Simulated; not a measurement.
`[SiH3][SiH2]S` + silanol → `[SiH3]O[SiH2][SiH3]` + H₂S at 500 K and 1 bar (ligand exchange at the Si–S bond).

Isolated molecules relaxed with PBE0-D4/def2-TZVP; ΔE leaves out vibrations. CCSD(T)/CBS is the MP2 limit (def2-TZVPP, def2-QZVPP) plus CCSD(T) − MP2 in def2-TZVPP, frozen cores. This one scheme is used for every species. One conformer a species, not always the lowest.

| species | CCSD(T)/CBS energy (Eh) | H − E (kJ/mol) | S (J/(mol·K)) |
| --- | --- | --- | --- |
| `[SiH3][SiH2]S` | -979.55409 | 178.2 | 399.4 |
| `O[SiH3]` | -366.69042 | 127.4 | 292.9 |
| `[SiH3]O[SiH2][SiH3]` | -947.28799 | 243.7 | 472.4 |
| H₂S | -398.97279 | 57.0 | 224.0 |

H − E and S are ideal-gas, rigid-rotor, harmonic terms from PBE0-D4/def2-TZVP, for one conformer and one mirror image of each species. 1 Eh = 2625.50 kJ/mol, R = 8.31446 J/(mol·K).

Question: By hand: ΔE, ΔH, ΔS and ΔG.

Answer: ΔE = (-947.28799) + (-398.97279) − (-979.55409) − (-366.69042) = -0.01627 Eh = -42.7 kJ/mol. Δ(H − E) = 243.7 + 57.0 − 178.2 − 127.4 = -4.9, so ΔH = -47.6 kJ/mol. ΔS = 472.4 + 224.0 − 399.4 − 292.9 = 4.1 J/(mol·K). ΔG = -47.6 − 500 × (4.1)/1000 = -49.6 kJ/mol.

Question: By hand: the equilibrium constant, and the temperature at which ΔG would vanish if ΔH and ΔS stayed fixed.

Answer: log₁₀ K = −ΔG/(RT ln 10) = 5.2. ΔH and −TΔS have one sign here, so there is no such temperature.

The number of gas molecules stays the same, so ΔS is small and ΔH decides. A doubt of 5 kJ/mol in ΔE shifts log₁₀ K by 0.5 here. Other conformers and mirror images would add mixing entropy, several J/(mol·K) or more a flexible species. Modes under 60 cm⁻¹, often nearly free rotors, make the harmonic entropy too high. These are equilibria of isolated gas molecules and say nothing of rates. Largest T1 diagnostic: 0.012 (customary marks: 0.02 for closed shells, 0.045 for open ones).

ΔS is within the doubt of such terms, so its sign, and with it that verdict, could turn.

Wall-clock times of runs on species here (3 to 12 atoms): PBE0-D4/def2-TZVPP single point (4 runs), 0.25 to 3.2 s each on 2 to 4 threads; CCSD(T)/def2-QZVPP single point, 8 s on 2 threads; PBE0-D4/def2-TZVP relaxation (4 runs), 0.6 s to 3.1 min each on 2 to 4 threads; MP2/def2-QZVPP single point (3 runs), 4.3 to 19 s each on 2 to 4 threads; CCSD(T)/def2-TZVPP single point (4 runs), 0.3 to 74 s each on 2 to 4 threads; PBE0-D4/def2-TZVP vibrational analysis (4 runs), 2.9 s to 2.3 min each on 2 to 4 threads. The processor was Arm Neoverse V1 (where recorded). Some hosts were shared with other jobs. The program was a development build.
